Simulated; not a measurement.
The numbers below are computed, except where a source is named.
All-electron atom: Cu IV in [Ar] 3d8 (the NIST ground configuration). Code: a radial shooting solver on a logarithmic mesh with Libxc functionals. Model: scalar-relativistic Kohn-Sham, BLYP, spin-polarised, spherical densities, point nucleus; open shells are filled with parallel spins first.

X-ray form factor f0, the Fourier transform of the density (f0(0) = 26):

sin(theta)/lambda (1/angstrom),f0 (electrons)
0.05,25.764
0.1,25.081
0.15,24.023
0.2,22.685
0.25,21.175
0.3,19.589
0.4,16.487
0.5,13.777
0.6,11.600
0.8,8.726
1,7.188
1.25,6.105
1.5,5.301
2,3.854

Cost: the calculation behind this took 0.2 s of wall time on one thread (processor not recorded).
